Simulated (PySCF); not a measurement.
Compound: C7H9N (charge +1 and doublet state).
Numbering: `[CH3:1][CH2:2][C:3]1=[CH:4][CH:5]=[N:6][CH:7][CH+:8]1` (hydrogens: H9, H10, H11 on C1; H12, H13 on C2; H14 on C4; H15 on C5; H16 on C7; H17 on C8)

Geometry (GFN2-xTB, Å), atoms numbered from 1 in this order:
```
atom  x, y, z in Å
C1    -2.1786   -0.1739   -0.7830
C2    -1.3793   -0.5934    0.4403
C3     0.0642   -0.1533    0.3010
C4     0.5150    0.9382    1.0292
C5     1.8458    1.3321    0.8685
N6     2.6021    0.6792    0.0480
C7     2.2449   -0.3463   -0.6595
C8     0.9324   -0.8099   -0.5598
H9    -1.8002   -0.6354   -1.6909
H10   -3.2154   -0.4825   -0.6409
H11   -2.1850    0.9073   -0.9095
H12   -1.3924   -1.6803    0.5433
H13   -1.8094   -0.1507    1.3384
H14   -0.1143    1.4884    1.7116
H15    2.2560    2.1731    1.4119
H16    2.9701   -0.8153   -1.3105
H17    0.6372   -1.6653   -1.1481
```

The hyperfine couplings belong to this conformer and change with its torsions.

Computed with PySCF 2.14.0, UKS B3LYP, pcH-1 on C H N, non-relativistic, mean-field spin-orbit, GIAO. One conformer (not necessarily the lowest) at the GFN2-xTB geometry, without solvent, vibrations or thermal averaging. The geometry wasn't refined by DFT: couplings that depend on bond lengths, twists or pyramidal angles can differ widely from those at the functional's own minimum, by a factor of two or more for some ions and for spin on atoms past the first row. The SCF solution wasn't tested for stability.

Question: Give the principal g shifts and their parts.

Answer: 
```tsv
Δg (ppm)	1	2	3
relativistic mass correction	-233	-233	-233
gauge correction	5	27	-124
orbital Zeeman/spin–orbit	27	978	3073
total	-201	772	2716
```

So g = 2.00212, 2.00309, 2.00503 and g_iso = 2.00342; the tensor is rhombic: the two nearest values differ by 33 % of g3 − g1. 

Question: What are the electron Larmor frequencies g μB B/h along the three axes at 340 mT?

Answer: 9.5275, 9.5322, 9.5414 GHz for g1, g2 and g3, a range of 13.9 MHz.

Question: What effective moment and Curie constant follow for a powder?

Answer: With the mean of g² = 4.0137 and S(S+1) = 0.75: μ_eff = √(⟨g²⟩S(S+1)) = 1.735 μB and χT = 0.12505·⟨g²⟩·S(S+1) = 0.376 cm³ K/mol (cgs; spin-Hamiltonian part alone).

Question: At 9.595 GHz, how far is the centre of the isotropic spectrum from where a free electron (g = 2.002319) resonates?

Answer: B = hν/(g μB) with μB/h = 13.99624 MHz/mT gives 342.37 mT for the free electron and 342.19 mT at g_iso, 0.19 mT lower.

Question: In a frozen sample, at which fields do the three g values resonate at 9.5, 34, 94 and 263 GHz (hyperfine left aside), and which band first spreads them over more than twice a line width of 0.3 mT?

Answer: 
| band | GHz | B(g3) mT | B(g2) mT | B(g1) mT | spread mT |
| --- | --- | --- | --- | --- | --- |
| X | 9.5 | 338.52 | 338.85 | 339.02 | 0.49 |
| Q | 34.0 | 1211.56 | 1212.74 | 1213.33 | 1.76 |
| W | 94.0 | 3349.61 | 3352.86 | 3354.49 | 4.88 |
| J | 263.0 | 9371.78 | 9380.88 | 9385.43 | 13.65 |

The spread grows in proportion to the frequency. Q band is the first where it exceeds 0.6 mT.

The largest Mulliken spin populations are on N6 (+0.78), C4 (+0.09) and C8 (+0.09). N6 is the only atom above +0.15.

The HOMO–LUMO gaps are 6.51 eV among the α and 2.19 eV among the β orbitals.

The SMILES draws the unpaired electron on C7; the largest computed Mulliken spin population is on N6 (0.78 against -0.02).

Run time: the PySCF run behind this (17 atoms in its input) needed 65 s on one thread (processor not recorded).
